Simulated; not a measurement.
One start relaxed at several levels (unnamed code in def2-TZVP with def2 ECPs; no orbitals frozen; the program runs unrestricted): IrH4, multiplicity 4.

```xyz
5

Ir     0.0074     0.0341     0.0389
H      0.0255    -0.0046     1.6767
H      1.6193    -0.0073    -0.5762
H     -0.8089     1.3750    -0.5694
H     -0.8434    -1.3972    -0.5700
```
Charge 0, spin multiplicity 4.

CCSD(T) started from a stationary point reached with PBE0/def2-TZVP with def2 ECPs. Bonds are judged by distance (1.2 times the sum of covalent radii, 1.32 for bridging hydrogen, 1.5 where pieces are held stiffly; atoms across a flat four-ring of two O, N, S or halogen bridges, and doubly bridged s-block atoms, are not joined).

The multiplicity alone is fixed; the levels may sit in different spatial states.

```csv
level,first stationary point,lowering from it (kcal/mol),final structure,point group,Ir–H bonds (Å),lowest mode (cm⁻¹),"rough cost (core-s, shared machine)"
PBE,minimum,0.0,"same bonds, four-coordinate with largest angles of 141° and 138°",Cs,1.627 to 1.649,326,60
r2SCAN,minimum,0.0,"same bonds, four-coordinate with largest angles of 142° and 138°",Cs,1.617 to 1.636,338,100
B3LYP (VWN5),minimum,0.0,"same bonds, four-coordinate with largest angles of 141° and 139°",Cs,1.623 to 1.651,319,100
PBE0,minimum,0.0,"same bonds, four-coordinate with largest angles of 141° and 138°",Cs,1.613 to 1.637,343,90
CCSD(T),not tested (no Hessian),0.0,"same bonds, four-coordinate with largest angles of 141° and 138°",Cs,1.613 to 1.632,-,1000 (from a pre-relaxed start)
```

Spin–orbit coupling is left out, which matters for heavy atoms.
PBE: At this level the state lies 39.1 kcal/mol above the end found at multiplicity 2.
PBE, r2SCAN, B3LYP (VWN5), PBE0: At the end point <S²> = 3.75.
r2SCAN: At this level the state lies 35.3 kcal/mol above the end found at multiplicity 2.
B3LYP (VWN5): At this level the state lies 37.9 kcal/mol above the end found at multiplicity 2.
PBE0: At this level the state lies 35.6 kcal/mol above the end found at multiplicity 2.
CCSD(T): At this level the state lies 36.1 kcal/mol above the end found at multiplicity 2.
CCSD(T): At the end point <S²> of the reference = 3.77.
CCSD(T): Frozen orbitals beyond the core potentials: 0.
